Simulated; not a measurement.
Trial structure: TiBr3 (intended: SMILES [Br][Ti]([Br])[Br]), all coordinates scaled by 1.25.

```xyz
4

Ti    -0.3036     0.2918     0.5834
Br    -2.0648    -1.8242    -0.4571
Br     0.0636     2.3864    -1.4519
Br     2.3048    -0.8539     1.3256
```
Charge 0, spin multiplicity 2.

**Question.** Does this structure survive relaxation with PBE0/def2-TZVP, unrestricted, and what comes out?

**Answer.** After 7 energy evaluations the energy has fallen by 4.11 eV and the intended bonds are there. The end point (D3h): minimum.

Final geometry:
Bonds (Å): Ti1–Br2 2.342, Ti1–Br3 2.342, Ti1–Br4 2.342; angles (°): Br2–Ti1–Br3 119.9, Br2–Ti1–Br4 120.1, Br3–Ti1–Br4 120.0.

At the end point <S²> = 0.76. The multiplicity was held at 2; other spin states were not compared, and one may lie lower. Bonds are judged by distance (1.2 times the sum of covalent radii, 1.32 for bridging hydrogen, 1.5 where pieces are held stiffly; atoms across a flat four-ring of two O, N, S or halogen bridges, and doubly bridged s-block atoms, are not joined).

The first relaxation and Hessian took very roughly 6 core-minutes.
